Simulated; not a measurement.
HCl$_{2}$HfO (SMILES [OH][Hf+]([Cl])[Cl]), charge +1, singlet, geometry from GFN2-xTB (such geometries of metal compounds can be far from the true shape) (the multiplicity is a formal guess) (core potentials on Hf); the program with SVWN5/def2-SVP.

Starting point, a job that works:

Input for the program:
Input:
```yaml
crystal:
  periodic: [false, false, false]
  atoms:
    - {symbol: Hf, position_ang: [0.26280471, -0.17464589, -0.07919934]}
    - {symbol: Cl, position_ang: [-1.76570135, -0.97875422, 0.31701367]}
    - {symbol: Cl, position_ang: [-0.15420920, 1.91089525, -0.70771294]}
    - {symbol: O, position_ang: [1.43090844, -0.32471141, 1.33459555]}
    - {symbol: H, position_ang: [2.26927275, -0.67420235, 1.66747574]}
basis:
  gaussian:
    orbitals: def2-SVP
hamiltonian:
  xc: {name: SVWN5}
total_charge: 1
```

It converges to -1040.19600 Eh.

Edit:
```diff
 crystal:
-  periodic: [false, false, false]
   atoms:
```

### Question
What happens when this is run?

### Answer
periodic was left out. The program stops before any SCF cycle: `Error: YAML parse error: error: line 2 column 3: crystal: missing field 'lattice' (a structure is typed as 'lattice' and 'atoms', a molecule's as 'atoms' in Å alone, or read from a run's directory, 'checkpoint')`.

Edit:
Input:
```diff
 hamiltonian:
-  xc: {name: SVWN5}
+  xc: {name: SWVN5}
 total_charge: 1
```

### Question
What happens when this is run?

### Answer
The functional is misspelt as SWVN5. The program stops before any SCF cycle: `Error: YAML parse error: error: line 13 column 7: hamiltonian.xc: no functional is named "SWVN5"; the names, which are not case-sensitive, are SVWN5, SPW92, PBE, PBE0, PBEsol, revPBE, revPBE0, RPBE, rPW86-PBE, HSE06, wPBEh, LC-wPBE, HISS, HF, BLYP, B3LYP, …` (the list of names goes on).

Edit:
```diff
   xc: {name: SVWN5}
-total_charge: 1
+total_charge: 1.5
```

### Question
What does the program do after this edit?

### Answer
The charge isn't a whole number. The program stops before any SCF cycle: `Error: invalid value for 'total_charge': a molecule in open space takes a whole number`.

Edit:
```diff
   atoms:
-    - {symbol: Hf, position_ang: [0.26280471, -0.17464589, -0.07919934]}
+    - {symbol: Hf, position: [0.26280471, -0.17464589, -0.07919934]}
```

### Question
What does the program do after this edit?

### Answer
position was typed without its unit. The program stops before any SCF cycle: `Error: invalid value for 'crystal.atoms': an atom of a molecule in open space has symbol and position_ang alone`.
